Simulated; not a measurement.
Ionisation ladder of gold, from Au61+ to Au71+. Each ion is in the ground configuration listed by NIST, and IE = E(next ion) - E(this ion). All-electron calculation, non-relativistic Kohn-Sham, TPSS, spin-polarised, spherical densities, point nucleus; open shells are filled with parallel spins first (spin-orbit coupling, left out, can overturn this in heavy ions); meta-GGA in the generalised Kohn-Sham scheme; relativity is left out, which matters for an element this heavy. Program: a radial shooting solver on a logarithmic mesh with Libxc functionals.

| species | configuration | E (hartree) | IE, Delta-SCF (eV) | -e(HOMO) (eV) | HOMO | IE, NIST (eV) | kind | error (eV) |
|---|---|---|---|---|---|---|---|---|
| Au61+ | [Ar] | -13892.4472 | 6611.0 | 6549.0 | 3p | 6724 | theory | -113.0 |
| Au62+ | [Ne] 3s2 3p5 | -13649.4970 | 6734.2 | 6672.9 | 3p down | 6854 | theory | -119.8 |
| Au63+ | [Ne] 3s2 3p4 | -13402.0199 | 6854.9 | 6795.2 | 3p down | 6997 | theory | -142.1 |
| Au64+ | [Ne] 3s2 3p3 | -13150.1082 | 7018.7 | 6955.4 | 3p up | 7130 | theory | -111.3 |
| Au65+ | [Ne] 3s2 3p2 | -12892.1769 | 7144.3 | 7081.8 | 3p up | 7760 | theory | -615.7 |
| Au66+ | [Ne] 3s2 3p1 | -12629.6271 | 7267.4 | 7206.5 | 3p up | 7910 | theory | -642.6 |
| Au67+ | [Ne] 3s2 | -12362.5539 | 7523.2 | 7471.9 | 3s | 8210 | theory | -686.8 |
| Au68+ | [Ne] 3s1 | -12086.0802 | 7654.1 | 7602.5 | 3s up | 8360 | theory | -705.9 |
| Au69+ | [Ne] | -11804.7962 | 17829.1 | 17662.0 | 2p | 18040 | theory | -210.9 |
| Au70+ | [He] 2s2 2p5 | -11149.5880 | 18161.0 | 17995.8 | 2p down | 18400 | theory | -239.0 |
| Au71+ | [He] 2s2 2p4 | -10482.1838 | 18483.8 | 18324.9 | 2p down | 18790 | theory | -306.2 |

Reference values: NIST Atomic Spectra Database (exp. = measured, semi-emp. = semi-empirical, theory = theoretical value adopted there). The ionisation energy per charge of the ion left behind rises most, in proportion, at Au69+ ([Ne]), from 110.93 to 254.70 eV. Relativity is left out here, which matters for elements this heavy. Open shells are spherical and high-spin; term and fine-structure splittings are not resolved.

Cost: 12 timed runs behind this took 0.04 to 2.8 s of wall time each (median 0.06 s), on one thread (processor not recorded).
